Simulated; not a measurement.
The radium ion Ra+, configuration [Rn] 7f1 (not the ground configuration).

Method: scalar-relativistic Kohn-Sham, PBE, spin-polarised, spherical densities, finite nucleus; open shells are filled with parallel spins first (spin-orbit coupling, left out, can overturn this in heavy ions); Fermi nuclear charge, rms radius 5.7211 fm; computed with a radial shooting solver on a logarithmic mesh with Libxc functionals.

Energy parts (eV):
part                       energy
total                  -679263.16
kinetic                 784428.40
electron-nucleus      -1706774.60
Hartree                 254943.86
exchange-correlation    -11860.82

Orbitals (lengths in bohr, moments of r in powers of bohr; <r^-3> diverges for s and p1/2; r(90%) holds 90 % of the orbital's charge):
| orbital | occ. | eigenvalue (eV) | <r> | <r^-3> | <r^2> | r(90%) |
|---|---|---|---|---|---|---|
| 1s down | 1 | -104130.3 | 0.01457 | - | 0.0002963 | 0.0269 |
| 1s up | 1 | -104130.3 | 0.01457 | - | 0.0002963 | 0.0269 |
| 2s down | 1 | -19147.49 | 0.06121 | - | 0.004453 | 0.0954 |
| 2s up | 1 | -19147.49 | 0.06121 | - | 0.004453 | 0.0954 |
| 2p down | 3 | -16144.11 | 0.05640 | 39410 | 0.003896 | 0.0922 |
| 2p up | 3 | -16144.11 | 0.05640 | 39410 | 0.003896 | 0.0922 |
| 3s up | 1 | -4757.561 | 0.1579 | - | 0.02853 | 0.232 |
| 3s down | 1 | -4757.560 | 0.1579 | - | 0.02853 | 0.232 |
| 3p up | 3 | -3913.307 | 0.1611 | 9394 | 0.03012 | 0.241 |
| 3p down | 3 | -3913.306 | 0.1611 | 9394 | 0.03012 | 0.241 |
| 3d up | 5 | -3128.078 | 0.1463 | 1084 | 0.02502 | 0.226 |
| 3d down | 5 | -3128.076 | 0.1463 | 1084 | 0.02502 | 0.226 |
| 4s up | 1 | -1174.840 | 0.3439 | - | 0.1334 | 0.492 |
| 4s down | 1 | -1174.839 | 0.3439 | - | 0.1334 | 0.492 |
| 4p up | 3 | -898.4476 | 0.3687 | 2407 | 0.1543 | 0.533 |
| 4p down | 3 | -898.4468 | 0.3687 | 2407 | 0.1543 | 0.533 |
| 4d up | 5 | -602.5337 | 0.3842 | 250.5 | 0.1700 | 0.569 |
| 4d down | 5 | -602.5329 | 0.3842 | 250.5 | 0.1700 | 0.569 |
| 4f up | 7 | -282.7151 | 0.3877 | 54.33 | 0.1772 | 0.605 |
| 4f down | 7 | -282.7137 | 0.3877 | 54.33 | 0.1772 | 0.605 |
| 5s up | 1 | -252.3144 | 0.7318 | - | 0.5986 | 1.03 |
| 5s down | 1 | -252.3091 | 0.7318 | - | 0.5986 | 1.03 |
| 5p up | 3 | -169.7840 | 0.8255 | 526.4 | 0.7650 | 1.18 |
| 5p down | 3 | -169.7761 | 0.8254 | 526.4 | 0.7650 | 1.18 |
| 5d up | 5 | -79.3432 | 0.9955 | 42.31 | 1.129 | 1.46 |
| 5d down | 5 | -79.3317 | 0.9954 | 42.32 | 1.129 | 1.46 |
| 6s up | 1 | -44.9695 | 1.671 | - | 3.118 | 2.38 |
| 6s down | 1 | -44.9550 | 1.671 | - | 3.118 | 2.38 |
| 6p up | 3 | -26.4683 | 2.063 | 76.54 | 4.782 | 2.98 |
| 6p down | 3 | -26.4532 | 2.062 | 76.57 | 4.778 | 2.98 |
| 7f up | 1 | -1.7853 | 15.86 | 0.09088 | 283.5 | 22.0 |

The highest occupied level is 7f up at -1.785 eV. Spin moment in Bohr magnetons: 1. The density falls to 0.001 e/bohr^3 at r = 3.94 bohr.

The run behind this needed 0.35 s of wall time on one thread (processor not recorded).
